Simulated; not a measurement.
A set of 12 reactions (ligand exchange), with CCSD(T)/CBS values in kJ/mol:

| reaction | ΔE |
| --- | --- |
| `[CH3][Al]([OH])[Br]` + `O[SiH3]` → `[CH3][Al]([OH])[O][SiH3]` + HBr | 7.0 |
| `[F][Ga]([F])[Cl]` + `N=C=O` → `O=C=[N][Ga]([F])[F]` + HCl | 34.1 |
| `C[SiH2][SiH2]F` + NH₃ → `N[SiH2][SiH2]F` + CH₄ | -44.7 |
| `C=CC(=C)[SiH3]` + `[OH][Ga]([Cl])[Cl]` → `[SiH3][O][Ga]([Cl])[Cl]` + `C=CC=C` | -100.8 |
| `C=C[SiH2][SiH2]F` + `F[SiH](F)S` → `C=C[SiH2]S[SiH](F)F` + `F[SiH3]` | -81.0 |
| `C[B]([GaH2])[TeH]` + `PP` → `P[PH][GaH2]` + `CB[TeH]` | -61.0 |
| `C[N](C)[AlH][F]` + CH₃SH → `C[S][AlH][F]` + `CNC` | -14.3 |
| `C#[C][GeH2][Cl]` + H₂S → `[SH][GeH2][Cl]` + `C#C` | -31.7 |
| `[SiH3]BO[SiH3]` + `FC1NCO1` → `FC1OCN1[SiH3]` + `OB[SiH3]` | 32.7 |
| `OC(O)C[SiH3]` + `[NH2][AlH][Cl]` → `[SiH3][NH][AlH][Cl]` + `CC(O)O` | -58.4 |
| `FC[S][AlH][F]` + `CNC` → `C[N](C)[AlH][F]` + `FCS` | 34.4 |
| `[OH][SbH][SiH3]` + CH₃OH → `C[O][SbH][SiH3]` + H₂O | -5.0 |

Program: an electronic-structure code. Geometries: PBE0-D4/def2-TZVP. ΔE: electronic, gas phase. CCSD(T)/CBS adds triple-zeta CCSD(T) − MP2 to the extrapolated MP2 energy (def2 sets, frozen cores). This one scheme is used for every species. DFT in def2-TZVPP. B3LYP here is the variant with VWN-RPA as its local correlation; programs differ in this. def2 core potentials past Kr. For Br, Ga, Ge, Sb, Te outer-core shells are correlated without core-valence functions, which leaves a few kJ/mol of doubt a bond. Scalar relativity is left out up to krypton. One conformer a species, not always the lowest. Close contacts that the SMILES don't draw, and that count in the energies: Al···F 1.96 Å in `FC[S][AlH][F]`.

Problem. Give the mean, mean absolute and largest difference (level minus CCSD(T)/CBS, kJ/mol) for: r2SCAN-D4, PBE0-D4, ωB97X-V, B2PLYP, PBE, r2SCAN, B3LYP, HF/def2-TZVPP, MP2/def2-TZVPP, SCS-MP2/def2-TZVPP, CCSD(T)/def2-TZVPP, HF/def2-QZVPP, SCS-MP2/def2-QZVPP, MP2/CBS(def2). (Best estimate.)

Solution. Computed: 
```json
{"level": "r2SCAN-D4", "mean": "0.5", "mean absolute": "3.2", "largest": "9.3"}
{"level": "PBE0-D4", "mean": "1.7", "mean absolute": "5.3", "largest": "8.0"}
{"level": "ωB97X-V", "mean": "1.0", "mean absolute": "1.8", "largest": "5.1"}
{"level": "B2PLYP", "mean": "-0.4", "mean absolute": "3.6", "largest": "-7.1"}
{"level": "PBE", "mean": "4.0", "mean absolute": "8.0", "largest": "20.6"}
{"level": "r2SCAN", "mean": "0.9", "mean absolute": "3.5", "largest": "9.9"}
{"level": "B3LYP", "mean": "0.7", "mean absolute": "6.0", "largest": "13.5"}
{"level": "HF/def2-TZVPP", "mean": "-2.5", "mean absolute": "8.3", "largest": "-30.0"}
{"level": "MP2/def2-TZVPP", "mean": "-1.8", "mean absolute": "3.3", "largest": "-10.1"}
{"level": "SCS-MP2/def2-TZVPP", "mean": "-1.6", "mean absolute": "4.4", "largest": "7.1"}
{"level": "CCSD(T)/def2-TZVPP", "mean": "0.2", "mean absolute": "2.3", "largest": "5.8"}
{"level": "HF/def2-QZVPP", "mean": "-2.9", "mean absolute": "8.7", "largest": "-31.8"}
{"level": "SCS-MP2/def2-QZVPP", "mean": "-1.8", "mean absolute": "3.5", "largest": "-7.8"}
{"level": "MP2/CBS(def2)", "mean": "-2.0", "mean absolute": "2.8", "largest": "-12.5"}
```

The largest T1 diagnostic in the set is 0.018, for `N=C=O` (customary mark 0.02).

CCSD(T)/CBS is a level of theory with its own doubt, and the functionals carry their triple-zeta basis error, so these figures describe this set and don't rank the functionals.

Wall times of runs on species here (2 to 13 atoms): PBE0-D4/def2-TZVPP single point (46 runs), 0.2 to 6 s each on 2 to 4 threads, plus one NVIDIA H100 GPU for one of the runs; r2SCAN-D4/def2-TZVPP single point (46 runs), 0.45 to 10 s each on 2 to 4 threads, plus one NVIDIA H100 GPU for one of the runs; CCSD(T)/def2-QZVPP single point (14 runs), 0.95 to 87 s each on 2 to 4 threads, plus one NVIDIA H100 GPU for 2 of the runs; PBE0-D4/def2-TZVP relaxation (46 runs), 0.6 s to 2.7 min each on 2 to 4 threads, plus one NVIDIA H100 GPU for one of the runs; CCSD(T)/def2-TZVPP single point (46 runs), 0.25 s to 9.7 min each on 2 to 4 threads, plus one NVIDIA H100 GPU for 3 of the runs; PBE0-D4/def2-TZVP vibrational analysis (44 runs), 0.8 s to 3.5 min each on 2 to 4 threads. They ran on various AMD EPYC, Arm Neoverse and Intel Xeon processors (where recorded). Some hosts and some GPUs were shared with other jobs. The program was a development build.
